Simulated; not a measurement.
`C=N[SiH](O)[SiH3]` → `C=N[SiH2][SiH2]O`  (isomerisation)

Isolated molecules relaxed with PBE0-D4/def2-TZVP; ΔE leaves out vibrations. CCSD(T)/CBS adds triple-zeta CCSD(T) − MP2 to the extrapolated MP2 energy (def2 sets, frozen cores). Functionals use def2-TZVPP. B3LYP here is the variant with VWN-RPA as its local correlation; programs differ in this. HSE06 is defined as in plane-wave codes. One conformer a species, not always the lowest.

```json
{"level": "LDA (SPW92)", "ΔE (kJ/mol)": "18.1", "difference from CCSD(T)/CBS": "-1.5"}
{"level": "PBE-D4", "ΔE (kJ/mol)": "18.4", "difference from CCSD(T)/CBS": "-1.2"}
{"level": "BLYP-D4", "ΔE (kJ/mol)": "18.9", "difference from CCSD(T)/CBS": "-0.7"}
{"level": "B97M-V", "ΔE (kJ/mol)": "19.4", "difference from CCSD(T)/CBS": "-0.2"}
{"level": "PBE0-D4", "ΔE (kJ/mol)": "19.4", "difference from CCSD(T)/CBS": "-0.2"}
{"level": "B3LYP-D4", "ΔE (kJ/mol)": "19.8", "difference from CCSD(T)/CBS": "0.2"}
{"level": "r2SCANh-D4", "ΔE (kJ/mol)": "20.0", "difference from CCSD(T)/CBS": "0.4"}
{"level": "r2SCAN0-D4", "ΔE (kJ/mol)": "20.4", "difference from CCSD(T)/CBS": "0.8"}
{"level": "HSE06-D4", "ΔE (kJ/mol)": "19.4", "difference from CCSD(T)/CBS": "-0.2"}
{"level": "BHLYP-D4", "ΔE (kJ/mol)": "20.6", "difference from CCSD(T)/CBS": "1.0"}
{"level": "CAM-B3LYP-D4", "ΔE (kJ/mol)": "20.5", "difference from CCSD(T)/CBS": "0.9"}
{"level": "ωB97X-V", "ΔE (kJ/mol)": "19.8", "difference from CCSD(T)/CBS": "0.2"}
{"level": "ωB97M-V", "ΔE (kJ/mol)": "19.8", "difference from CCSD(T)/CBS": "0.2"}
{"level": "B2PLYP", "ΔE (kJ/mol)": "19.9", "difference from CCSD(T)/CBS": "0.3"}
{"level": "PBE-QIDH", "ΔE (kJ/mol)": "19.6", "difference from CCSD(T)/CBS": "0.0"}
{"level": "PBE", "ΔE (kJ/mol)": "18.6", "difference from CCSD(T)/CBS": "-1.0"}
{"level": "BLYP", "ΔE (kJ/mol)": "19.5", "difference from CCSD(T)/CBS": "-0.1"}
{"level": "r2SCAN", "ΔE (kJ/mol)": "19.8", "difference from CCSD(T)/CBS": "0.2"}
{"level": "PBE0", "ΔE (kJ/mol)": "19.6", "difference from CCSD(T)/CBS": "0.0"}
{"level": "B3LYP", "ΔE (kJ/mol)": "20.1", "difference from CCSD(T)/CBS": "0.5"}
{"level": "r2SCANh", "ΔE (kJ/mol)": "20.1", "difference from CCSD(T)/CBS": "0.5"}
{"level": "r2SCAN0", "ΔE (kJ/mol)": "20.4", "difference from CCSD(T)/CBS": "0.8"}
{"level": "HSE06", "ΔE (kJ/mol)": "19.5", "difference from CCSD(T)/CBS": "-0.1"}
{"level": "BHLYP", "ΔE (kJ/mol)": "20.8", "difference from CCSD(T)/CBS": "1.2"}
{"level": "LC-ωPBE", "ΔE (kJ/mol)": "20.3", "difference from CCSD(T)/CBS": "0.7"}
{"level": "RPA@PBE/def2-TZVPP", "ΔE (kJ/mol)": "19.2", "difference from CCSD(T)/CBS": "-0.4"}
{"level": "HF/def2-SVP", "ΔE (kJ/mol)": "21.0", "difference from CCSD(T)/CBS": "1.4"}
{"level": "MP2/def2-SVP", "ΔE (kJ/mol)": "18.2", "difference from CCSD(T)/CBS": "-1.4"}
{"level": "CCSD/def2-SVP", "ΔE (kJ/mol)": "19.1", "difference from CCSD(T)/CBS": "-0.5"}
{"level": "CCSD(T)/def2-SVP", "ΔE (kJ/mol)": "18.5", "difference from CCSD(T)/CBS": "-1.1"}
{"level": "HF/def2-TZVPP", "ΔE (kJ/mol)": "22.3", "difference from CCSD(T)/CBS": "2.7"}
{"level": "MP2/def2-TZVPP", "ΔE (kJ/mol)": "19.3", "difference from CCSD(T)/CBS": "-0.3"}
{"level": "CCSD/def2-TZVPP", "ΔE (kJ/mol)": "20.8", "difference from CCSD(T)/CBS": "1.2"}
{"level": "CCSD(T)/def2-TZVPP", "ΔE (kJ/mol)": "20.3", "difference from CCSD(T)/CBS": "0.7"}
{"level": "HF/def2-QZVPP", "ΔE (kJ/mol)": "22.4", "difference from CCSD(T)/CBS": "2.8"}
{"level": "MP2/def2-QZVPP", "ΔE (kJ/mol)": "18.9", "difference from CCSD(T)/CBS": "-0.7"}
{"level": "SCS-MP2/def2-QZVPP", "ΔE (kJ/mol)": "18.8", "difference from CCSD(T)/CBS": "-0.8"}
{"level": "HF/CBS(def2)", "ΔE (kJ/mol)": "22.4", "difference from CCSD(T)/CBS": "2.8"}
{"level": "MP2/CBS(def2)", "ΔE (kJ/mol)": "18.6", "difference from CCSD(T)/CBS": "-1.0"}
{"level": "CCSD/CBS(def2)", "ΔE (kJ/mol)": "20.1", "difference from CCSD(T)/CBS": "0.5"}
{"level": "CCSD(T)/CBS", "ΔE (kJ/mol)": "19.6", "difference from CCSD(T)/CBS": "0"}
```

Largest T1 diagnostic among the species: 0.013.

Leaving LDA and LC-ωPBE aside and taking each functional with its dispersion term where it has one, the values, not all of them listed here, spread over 2.4 kJ/mol, from revPBE-D4 to BHLYP-D4.

CCSD(T)/CBS has its own doubt, a few kJ/mol and more with outer-core shells, so smaller differences from it don't rank the levels.

Wall-clock times of runs on species here (12 atoms): revPBE-D4/def2-TZVPP single point (2 runs), 2 to 2.4 s each; LC-wPBE/def2-TZVPP single point (2 runs), 2.7 to 3.3 s each; CCSD(T)/def2-SVP single point (2 runs), 4 to 6 s each; B3LYP-D4/def2-TZVPP single point (2 runs), 4.4 to 6 s each; MP2/def2-QZVPP single point (2 runs), 20 to 27 s each; PBE0-D4/def2-TZVP vibrational analysis (2 runs), 2.4 to 3 min each. They ran on 4 threads of Arm Neoverse V1 or Intel Xeon at 2.8 GHz. The hosts were shared with other jobs. The program was a development build.
